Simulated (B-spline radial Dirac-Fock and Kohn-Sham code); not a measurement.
Method: Dirac-Fock ΔSCF + Breit + QED. Computed with a B-spline atomic structure program. Free neutral atoms.

Question: Order these X-ray lines by photon energy, lowest first.
A. W Lβ3
B. Pt Lβ3
C. Re Lγ3
D. Pb Lγ3
E. Ir Lγ2
F. Md Lβ2

Answer: A (9822.3 eV), B (11236.0 eV), C (12083.3 eV), E (12841.7 eV), D (15217.5 eV), F (20315.9 eV).
